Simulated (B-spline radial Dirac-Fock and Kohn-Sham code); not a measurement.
Rn⁷⁹⁺: scattering cross sections and density moments

System: the Rn⁷⁹⁺ ion, configuration 1s2 2s2 2p3.

Model: Dirac-Fock densities. Program: a radial B-spline solver.

| Quantity | Value |
| --- | --- |
| Sum of ⟨r⟩ | 0.3176 bohr |
| Sum of ⟨r²⟩ | 0.02078 bohr² |
| Sum of ⟨1/r⟩ | 346.28 per bohr |
| Langevin diamagnetic susceptibility | -0.0165 × 10⁻⁶ cm³/mol |
| Lamb shielding (α²/3)Σ⟨1/r⟩ | 6147 ppm |

Coherent scattering is the Thomson cross section weighted by f₀², without anomalous dispersion; incoherent scattering is Klein-Nishina weighted by S. The Lamb formula is the non-relativistic shielding expression. Electron correlation is left out. A dash stands where the photon energy is too low for the impulse approximation behind that column.

```tsv
hν (keV)	coherent (b)	incoherent (b)	incoherent per electron (b)
5	32.48	–	–
10	32.14	–	–
20	30.83	–	–
50	23.83	–	–
100	13.07	–	–
200	5.276	1.832	0.262
500	1.274	1.723	0.246
1000	0.3667	1.379	0.197
```

Incoherent scattering overtakes coherent scattering between 200 and 500 keV.

Values without a named source are computed, but for edge energies of neutral atoms, which are taken from tables.
